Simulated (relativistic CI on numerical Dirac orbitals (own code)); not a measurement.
## Sensitivity of the levels of Mc94+ to α and to the nuclear radius

Computed by Dirac-Coulomb-Breit CI, separate exchange-only KLI orbitals for each configuration, derivatives by finite differences, unscaled Slater integrals, QED left out (own radial code, finite nucleus).

Configurations in the expansion (outside the closed core [Ne]): 3s2 3p6 3d3, 3s2 3p5 3d4, 3s 3p6 3d4, 3p6 3d5, 3s2 3p6 3d2 4s, 3s2 3p6 3d2 4p, 3s2 3p6 3d2 4d, 3s2 3p5 3d3 4s. Levels of other configurations are missing.

With x = (α/α₀)² − 1 an excitation energy changes as ω = ω₀ + qx; K = 2q/ω₀ is the relative enhancement. Terms are leading LS components, so labels can repeat. The field-shift factor is F = δν/δ⟨r²⟩ for the transition from the lowest level.

Lowest level 3s2 3p6 3d3 2D_3/2.

```csv
Level,ω₀ (cm⁻¹),q (cm⁻¹),F (GHz/fm²)
3s2 3p5 3d4 2P°_3/2,4293832,608600,1330
3s2 3p6 3d3 4F_5/2,4501564,4.871e+06,1630
3s2 3p6 3d3 4P_3/2,4587359,4.879e+06,1630
3s2 3p6 3d3 2H_9/2,4596480,4.809e+06,1630
3s2 3p6 3d3 2G_7/2,4628365,4.834e+06,1630
3s2 3p6 3d3 4P_1/2,4661562,4.87e+06,1630
3s2 3p6 3d3 2D_5/2,5036337,4.907e+06,1660
3s2 3p5 3d4 4D°_5/2,8699132,5.458e+06,2950
3s2 3p5 3d4 4P°_1/2,8805643,5.456e+06,2940
3s2 3p5 3d4 2D°_3/2,8813252,5.457e+06,2950
3s2 3p5 3d4 4F°_9/2,8813527,5.401e+06,2950
3s2 3p5 3d4 2F°_7/2,8830331,5.416e+06,2950
3s2 3p5 3d4 2H°_11/2,8832279,5.357e+06,2940
3s2 3p5 3d4 2F°_7/2,8921546,5.42e+06,2960
3s2 3p5 3d4 2F°_5/2,9006613,5.437e+06,2960
3s2 3p5 3d4 2G°_9/2,9098533,5.409e+06,2970
3s2 3p5 3d4 4D°_3/2,9099594,5.478e+06,2980
3s2 3p6 3d3 4F_7/2,9115771,9.746e+06,3260
3s2 3p5 3d4 4D°_5/2,9122286,5.468e+06,2980
3s2 3p6 3d3 4F_9/2,9170845,9.717e+06,3260
3s2 3p5 3d4 2F°_7/2,9178133,5.446e+06,2980
3s2 3p6 3d3 2H_11/2,9278382,9.686e+06,3270
3s2 3p6 3d3 4P_3/2,9281878,9.778e+06,3270
```

At this charge energies of transitions that change n are usually good to better than 1 %, and those within a shell (Δn = 0) to a few per cent.

(1) Which transition from the lowest level has the largest |K|?

Answers

(1) 3s2 3p6 3d3 4F_5/2 at 4501564 cm⁻¹, K = 2.16.
